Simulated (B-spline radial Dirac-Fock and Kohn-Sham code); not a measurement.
## X-ray scattering factor of Ac¹⁴⁺

System: the Ac¹⁴⁺ ion, [Xe] 4f14 5d7.

Level of theory: Dirac-Fock orbitals of the configuration average with a finite nucleus; an atomic code on a B-spline grid. f₀ is the Fourier transform of the spherical electron density, S the Waller-Hartree incoherent function, and s = sin θ/λ. The electron scattering factor follows from the Mott-Bethe formula f_e = 0.023934 Å⁻¹·(Z − f₀)/s².

| s (Å⁻¹) | f₀ | S | f_e (Å) |
| --- | --- | --- | --- |
| 0 | 75.000 | 0.000 | – |
| 0.04 | 74.800 | 0.171 | 212.414 |
| 0.05 | 74.688 | 0.267 | 137.017 |
| 0.06 | 74.552 | 0.383 | 96.058 |
| 0.08 | 74.207 | 0.673 | 55.321 |
| 0.09 | 73.999 | 0.847 | 44.324 |
| 0.11 | 73.516 | 1.247 | 30.628 |
| 0.13 | 72.945 | 1.712 | 22.737 |
| 0.16 | 71.935 | 2.516 | 15.954 |
| 0.19 | 70.758 | 3.424 | 12.095 |
| 0.23 | 68.962 | 4.754 | 9.066 |
| 0.28 | 66.431 | 6.532 | 6.890 |
| 0.33 | 63.679 | 8.359 | 5.565 |
| 0.4 | 59.648 | 10.902 | 4.391 |
| 0.48 | 55.060 | 13.720 | 3.526 |
| 0.58 | 49.709 | 17.100 | 2.795 |
| 0.69 | 44.568 | 20.640 | 2.234 |
| 0.83 | 39.169 | 24.790 | 1.731 |
| 1 | 33.923 | 29.129 | 1.318 |
| 1.2 | 28.906 | 33.317 | 0.999 |
| 1.45 | 23.839 | 37.684 | 0.742 |
| 1.74 | 19.496 | 42.097 | 0.549 |
| 2.09 | 16.164 | 46.776 | 0.399 |

f₀ starts at the number of electrons, 75, and has fallen to half at s ≈ 0.88 Å⁻¹. The sum of ⟨r²⟩ over the electrons is 17.01 bohr². For an ion f_e diverges as s goes to zero, because of the net charge.

Values without a named source are computed, but for edge energies of neutral atoms, which are taken from tables.
